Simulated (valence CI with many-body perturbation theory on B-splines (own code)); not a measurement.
**E1 transitions of Og111+**

Computed by valence CI with perturbative core correlation (CI+MBPT): five valence electrons over a frozen Dirac-Fock core [He], a basis of 9 s, 9 p, 8 d, 6 f, 3 g, 1 h functions for each j, with the one-electron correlation potential Σ1, the two-electron term Σ2, the three-electron term Σ3, Breit, model QED; selected CI, second order for the rest (own B-spline code, finite nucleus).

No measured spectrum was set against this ion. As an estimate, large intervals hold to a few tenths of a per cent, small ones and those within an open d or f shell to about a per cent. Among the levels kept, up to 590 cm⁻¹ of a level comes from second order outside the variational space, and about a tenth of that is noise between levels of different J, which matters for small intervals. The start configuration was taken from a lighter ion of the sequence.

Lines 51 to 100 of 231 in falling wavelength, among levels below 38218 eV, chosen from the strongest by gf and those to the six lowest levels. Wavelengths and rates use the calculated energies. Electric multipoles are in the length gauge, E1 and E2 with the static RPA response of the core. Weak lines are less certain than strong ones. Lines between different terms over intervals too small for the method are left out, as are lines whose strength nearly cancels. The highest levels of a list are the least certain.

Levels are named by their leading jj configuration (3d3/2^4 stands for four electrons in 3d with j = 3/2), which in mixed levels can hold well under half, so a name can repeat and another be missing. Letters in brackets count levels of one name in rising energy.

| λ vac (Å) | Upper | Lower | A (s⁻¹) | S (a.u.) with core polarisation | S without |
| --- | --- | --- | --- | --- | --- |
| 24.21 | (2s 2p1/2^2 2p3/2 3p1/2) J=1/2 | (2s^2 2p1/2 2p3/2 3p1/2) J=3/2 [b] | 2.00e+10 | 2.80e-04 | 2.80e-04 |
| 24.15 | (2s 2p1/2^2 2p3/2 3p1/2) J=3/2 [b] | (2s^2 2p1/2 2p3/2 3p1/2) J=3/2 [b] | 1.10e+10 | 3.05e-04 | 3.05e-04 |
| 24.08 | (2s 2p1/2^2 2p3/2^2) J=5/2 | (2s^2 2p1/2 2p3/2^2) J=3/2 | 2.10e+10 | 8.69e-04 | 8.70e-04 |
| 24.07 | (2s 2p1/2^2 2p3/2 3s) J=3/2 [a] | (2s^2 2p1/2 2p3/2 3s) J=5/2 | 4.45e+09 | 1.23e-04 | 1.23e-04 |
| 21.73 | (2s 2p1/2 2p3/2^3) J=3/2 [b] | (2s^2 2p3/2^3) J=3/2 | 1.94e+10 | 3.93e-04 | 3.94e-04 |
| 21.50 | (2s 2p1/2 2p3/2^3) J=1/2 | (2s^2 2p3/2^3) J=3/2 | 2.78e+10 | 2.73e-04 | 2.73e-04 |
| 21.05 | (2p1/2^2 2p3/2^3) J=3/2 | (2s 2p1/2 2p3/2^3) J=1/2 | 2.41e+10 | 4.44e-04 | 4.45e-04 |
| 20.83 | (2p1/2^2 2p3/2^3) J=3/2 | (2s 2p1/2 2p3/2^3) J=3/2 [b] | 3.50e+10 | 6.26e-04 | 6.27e-04 |
| 20.56 | (2s 2p1/2^2 2p3/2^2) J=1/2 | (2s^2 2p1/2 2p3/2^2) J=1/2 | 6.26e+10 | 5.37e-04 | 5.38e-04 |
| 20.38 | (2s 2p1/2^2 2p3/2^2) J=3/2 | (2s^2 2p1/2 2p3/2^2) J=1/2 | 7.97e+05 | 1.33e-08 | 1.33e-08 |
| 19.85 | (2s 2p1/2^2 2p3/2 3s) J=1/2 | (2s^2 2p1/2 2p3/2 3s) J=3/2 [b] | 4.60e+10 | 3.55e-04 | 3.55e-04 |
| 19.70 | (2s 2p1/2^2 2p3/2 3s) J=1/2 | (2s^2 2p1/2 2p3/2 3s) J=1/2 | 7.13e+09 | 5.38e-05 | 5.39e-05 |
| 19.11 | (2s 2p1/2^2 2p3/2 3s) J=1/2 | (2s^2 2p1/2 2p3/2 3s) J=3/2 [a] | 1.61e+09 | 1.11e-05 | 1.11e-05 |
| 18.86 | (2s 2p1/2^2 2p3/2 3p1/2) J=1/2 | (2s^2 2p1/2 2p3/2 3p1/2) J=1/2 | 8.73e+09 | 5.78e-05 | 5.79e-05 |
| 18.86 | (2s 2p1/2^2 2p3/2 3p1/2) J=1/2 | (2s^2 2p1/2 2p3/2 3p1/2) J=3/2 [a] | 4.11e+10 | 2.72e-04 | 2.73e-04 |
| 18.83 | (2s 2p1/2^2 2p3/2 3p1/2) J=3/2 [b] | (2s^2 2p1/2 2p3/2 3p1/2) J=5/2 | 7.49e+10 | 9.87e-04 | 9.88e-04 |
| 18.82 | (2s 2p1/2^2 2p3/2 3p1/2) J=3/2 [b] | (2s^2 2p1/2 2p3/2 3p1/2) J=1/2 | 6.25e+08 | 8.23e-06 | 8.25e-06 |
| 18.82 | (2s 2p1/2^2 2p3/2 3p1/2) J=3/2 [b] | (2s^2 2p1/2 2p3/2 3p1/2) J=3/2 [a] | 4.40e+09 | 5.79e-05 | 5.80e-05 |
| 18.75 | (2s 2p1/2^2 2p3/2 3s) J=3/2 [b] | (2s^2 2p1/2 2p3/2 3s) J=3/2 [b] | 4.95e+08 | 6.44e-06 | 6.44e-06 |
| 18.61 | (2s 2p1/2^2 2p3/2 3s) J=3/2 [b] | (2s^2 2p1/2 2p3/2 3s) J=1/2 | 6.54e+08 | 8.33e-06 | 8.32e-06 |
| 18.20 | (2s 2p1/2^2 2p3/2 3s) J=3/2 [b] | (2s^2 2p1/2 2p3/2 3s) J=5/2 | 3.60e+10 | 4.28e-04 | 4.29e-04 |
| 18.09 | (2s 2p1/2^2 2p3/2 3s) J=3/2 [b] | (2s^2 2p1/2 2p3/2 3s) J=3/2 [a] | 6.31e+09 | 7.37e-05 | 7.39e-05 |
| 16.82 | (2s 2p1/2^2 2p3/2^2) J=3/2 | (2s^2 2p1/2 2p3/2^2) J=5/2 | 9.12e+10 | 8.56e-04 | 8.57e-04 |
| 16.80 | (2s 2p1/2^2 2p3/2^2) J=1/2 | (2s^2 2p1/2 2p3/2^2) J=3/2 | 2.80e+06 | 1.31e-08 | 1.31e-08 |
| 16.68 | (2s 2p1/2^2 2p3/2^2) J=3/2 | (2s^2 2p1/2 2p3/2^2) J=3/2 | 2.39e+10 | 2.19e-04 | 2.19e-04 |
| 16.17 | (2p1/2^2 2p3/2^3) J=3/2 | (2s 2p1/2 2p3/2^3) J=5/2 | 1.59e+11 | 1.33e-03 | 1.33e-03 |
| 15.62 | (2p1/2^2 2p3/2^3) J=3/2 | (2s 2p1/2 2p3/2^3) J=3/2 [a] | 3.62e+10 | 2.73e-04 | 2.73e-04 |
| 15.01 | (2s^2 2p1/2^2 5p1/2) J=1/2 | (2s 2p1/2^2 2p3/2 3p1/2) J=1/2 | 2.43e+09 | 8.12e-06 | 8.12e-06 |
| 13.03 | (2s^2 2p1/2^2 5s) J=1/2 | (2s 2p1/2^2 2p3/2 3s) J=1/2 | 1.42e+09 | 3.10e-06 | 3.10e-06 |
| 12.71 | (2s^2 2p1/2^2 3d5/2) J=5/2 | (2s^2 2p1/2^2 3p3/2) J=3/2 | 2.94e+12 | 1.78e-02 | 1.78e-02 |
| 11.47 | (2s^2 2p1/2^2 5s) J=1/2 | (2s 2p1/2^2 2p3/2 3s) J=3/2 [a] | 1.26e+10 | 1.88e-05 | 1.88e-05 |
| 9.462 | (2s^2 2p1/2^2 5s) J=1/2 | (2s^2 2p1/2 2p3/2 3p1/2) J=3/2 [b] | 1.38e+10 | 1.15e-05 | 1.15e-05 |
| 8.337 | (2s^2 2p1/2 2p3/2 3p1/2) J=3/2 [b] | (2s^2 2p1/2^2 4d5/2) J=5/2 | 1.31e+10 | 1.49e-05 | 1.49e-05 |
| 7.677 | (2s^2 2p1/2 2p3/2 3s) J=5/2 | (2s^2 2p1/2^2 4p3/2) J=3/2 | 3.42e+09 | 4.58e-06 | 4.58e-06 |
| 7.222 | (2s 2p1/2^2 2p3/2 3s) J=3/2 [a] | (2s^2 2p1/2^2 4d5/2) J=5/2 | 2.10e+10 | 1.56e-05 | 1.56e-05 |
| 6.574 | (2s^2 2p1/2^2 4p3/2) J=3/2 | (2s^2 2p1/2^2 4s) J=1/2 | 7.01e+13 | 3.93e-02 | 3.93e-02 |
| 6.568 | (2s^2 2p1/2^2 4d3/2) J=3/2 | (2s^2 2p1/2^2 4p1/2) J=1/2 | 6.47e+13 | 3.62e-02 | 3.62e-02 |
| 6.258 | (2s 2p1/2^2 2p3/2 3p1/2) J=3/2 [b] | (2s^2 2p1/2^2 4f5/2) J=5/2 | 3.05e+09 | 1.48e-06 | 1.48e-06 |
| 5.139 | (2s 2p1/2^2 2p3/2 3p1/2) J=1/2 | (2s^2 2p1/2^2 4p3/2) J=3/2 | 2.09e+10 | 2.80e-06 | 2.80e-06 |
| 3.900 | (2s^2 2p1/2^2 5p1/2) J=1/2 | (2s^2 2p1/2^2 4d3/2) J=3/2 | 1.36e+14 | 7.95e-03 | 7.95e-03 |
| 3.861 | (2s^2 2p1/2^2 5s) J=1/2 | (2s^2 2p1/2^2 4p3/2) J=3/2 | 2.40e+14 | 1.36e-02 | 1.36e-02 |
| 3.274 | (2s^2 2p1/2 2p3/2 3p1/2) J=3/2 [b] | (2s^2 2p1/2^2 4s) J=1/2 | 8.30e+10 | 5.76e-06 | 5.76e-06 |
| 3.087 | (2s 2p1/2^2 2p3/2 3s) J=3/2 [a] | (2s^2 2p1/2^2 4s) J=1/2 | 1.07e+11 | 6.20e-06 | 6.20e-06 |
| 2.923 | (2s 2p1/2^2 2p3/2 3p1/2) J=3/2 [b] | (2s^2 2p1/2^2 4p1/2) J=1/2 | 1.53e+10 | 7.53e-07 | 7.53e-07 |
| 2.687 | (2s^2 2p1/2^2 3d3/2) J=3/2 | (2s^2 2p1/2^2 3p1/2) J=1/2 | 2.21e+14 | 8.48e-03 | 8.48e-03 |
| 2.682 | (2s^2 2p1/2^2 3p3/2) J=3/2 | (2s^2 2p1/2^2 3s) J=1/2 | 2.96e+14 | 1.13e-02 | 1.13e-02 |
| 2.605 | (2s^2 2p1/2^2 3p1/2) J=1/2 | (2s 2p1/2^2 2p3/2^2) J=1/2 | 6.52e+09 | 1.14e-07 | 1.14e-07 |
| 2.460 | (2s^2 2p1/2^2 5s) J=1/2 | (2s^2 2p1/2^2 4p1/2) J=1/2 | 5.60e+13 | 8.23e-04 | 8.23e-04 |
| 2.419 | (2s^2 2p1/2^2 5p1/2) J=1/2 | (2s^2 2p1/2^2 4s) J=1/2 | 1.91e+14 | 2.66e-03 | 2.66e-03 |
| 2.384 | (2s^2 2p1/2^2 3s) J=1/2 | (2s^2 2p1/2 2p3/2^2) J=1/2 | 8.39e+08 | 1.12e-08 | 1.12e-08 |

Cost: the run behind this took 2 min on one thread of Arm Neoverse V2. The host was shared with other jobs, which can slow a run.
